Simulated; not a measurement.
Reactions of C2H3FGe (`C#[C][GeH2][F]`).

Program: an electronic-structure code. Geometries: PBE0-D4/def2-TZVP. ΔE: electronic, gas phase. CCSD(T)/CBS is the MP2 limit (def2-TZVPP, def2-QZVPP) plus CCSD(T) − MP2 in def2-TZVPP, frozen cores. This one scheme is used for every species, atoms too. DFT in def2-TZVPP. B3LYP here is the variant with VWN-RPA as its local correlation; programs differ in this. Open shells (•) are unrestricted, without spin–orbit coupling. Elements past krypton have def2 core potentials. Bonds to Ge, Te, Zn are less sure, by a few kJ/mol each and by 10 to 20 or more in all where they break to atoms, as the def2 sets lack core-valence functions. Scalar relativity is left out up to krypton. One conformer a species, not always the lowest.

```
                                                                  reaction  B3LYP-D4 (eV)  MP2/CBS(def2) (eV)
`C#[C][GeH2][F]` + `[CH3][Zn][TeH]` → `[CH3][Zn][Te][GeH2][F]` + acetylene          -0.72               -0.78
                                  `C#[C][GeH2][F]` → `C#[C][GeH][F]`• + H•           3.80                3.99
     `C#[C][GeH2][F]` + `N=C[SiH3]` → `[F][GeH2]/[N]=C/[SiH3]` + acetylene          -0.01                0.02
                          `C#[C][GeH2][F]` + H₂O → `C#[C][GeH2][OH]` + H–F           0.40                0.32
                                 `C#[C][GeH2][F]` → acetylene + `[F][GeH]`           1.16                1.54
                         `C#[C][GeH2][F]` + NH₃ → `C#[C][GeH2][NH2]` + H–F           0.61                0.47
                       `C#[C][GeH2][F]` + `[OH]`• → `C#[C][GeH][F]`• + H₂O          -1.51               -1.65
                           `C#[C][GeH2][F]` + H₂ → `[F][GeH3]` + acetylene          -0.03                0.10
```

(1) Give the CCSD(T)/CBS values in the same order. (Best estimate.)

Largest T1 diagnostic: 0.019, for `C#[C][GeH][F]`•.

Answers

(1) The program gave: -0.73, 4.01, 0.03, 0.34, 1.38, 0.50, -1.48, 0.02 eV.

Wall-clock times of runs on species here (2 to 11 atoms): PBE0-D4/def2-TZVPP single point (16 runs), 0.05 to 4.7 s each on 2 to 4 threads, plus one NVIDIA H100 GPU for one of the runs; CCSD(T)/def2-QZVPP single point (7 runs), 0.15 to 29 s each on 2 threads; CCSD(T)/def2-TZVPP single point (14 runs), 0.1 s to 6.5 min each on 2 to 4 threads; PBE0-D4/def2-TZVP vibrational analysis (15 runs), 0.15 s to 2.4 min each on 2 to 4 threads, plus one NVIDIA H100 GPU for one of the runs. They ran on various AMD EPYC and Arm Neoverse processors (where recorded). Some hosts and some GPUs were shared, and the program was a development build.
